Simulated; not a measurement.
Reactions of C2H6S2Si, SMILES `CS[Si]SC`.

Program: an electronic-structure code. Geometries: PBE0-D4/def2-TZVP. ΔE: electronic, gas phase. CCSD(T)/CBS is the MP2 limit (def2-TZVPP, def2-QZVPP) plus CCSD(T) − MP2 in def2-TZVPP, frozen cores. This one scheme is used for every species. DFT in def2-TZVPP. For Ge outer-core shells are correlated without core-valence functions, which leaves a few kJ/mol of doubt a bond. Scalar relativity is left out up to krypton. One conformer a species, not always the lowest.

```
                                                         reaction  CCSD/CBS(def2) (kJ/mol)  r2SCAN-D4 (kJ/mol)  B2PLYP (kJ/mol)
                                      `CS[Si]SC` → `C1[SiH2]SCS1`                      -32                 -26              -20
                              `CS[Si]SC` + H₂ → `CS[SiH]` + CH₃SH                       44                  62               46
     `CS[Si]SC` + `[OH][GeH2][SH]` → `CS[Si]S` + `C[S][GeH2][OH]`                      -21                 -17              -20
`CS[Si]SC` + `O[SiH]([SiH3])Cl` → `C[SiH2][SiH](O)Cl` + `CS[Si]S`                      -80                 -79              -79
                 `CS[Si]SC` + `O[SiH3]` → `CS[Si]O[SiH3]` + CH₃SH                      -64                 -53              -65
                                     `CS[Si]SC` → `C=C([SiH3])SS`                      117                 120              118
                        `CS[Si]SC` + `OBCl` → `CS[Si]O` + `CSBCl`                        1                   6                0
                      `CS[Si]SC` + `CNCO` → `CN(C)CO` + `CS[Si]S`                      -21                 -19              -20
                             `CS[Si]SC` + H₂S → `CS[Si]S` + CH₃SH                      -25                 -22              -26
  `CS[Si]SC` + `[CH3][AlH][GeH3]` → `C[Si]SC` + `C[S][AlH][GeH3]`                      -45                 -38              -41
```

Give the CCSD(T)/CBS values in the same order. (Best estimate.)

Computed: -29, 55, -18, -77, -57, 119, 4, -19, -21, -42 kJ/mol.

Largest T1 diagnostic: 0.016, for `CS[SiH]`.

Wall-clock times of runs on species here (2 to 14 atoms): PBE0-D4/def2-TZVPP single point (22 runs), 0.05 to 6 s each on 2 to 4 threads; CCSD(T)/def2-QZVPP single point (7 runs), 0.15 s to 4.8 min each on 2 to 4 threads, plus one NVIDIA H100 GPU for 3 of the runs; PBE0-D4/def2-TZVP relaxation (22 runs), 0.15 s to 5.6 min each on 2 to 4 threads, plus one NVIDIA H100 GPU for one of the runs; PBE0-D4/def2-TZVP vibrational analysis (14 runs), 0.15 s to 3.4 min each on 2 to 4 threads. They ran on various AMD EPYC, Arm Neoverse and Intel Xeon processors (where recorded). Some hosts and some GPUs were shared, so the times are rough. The program was a development build.
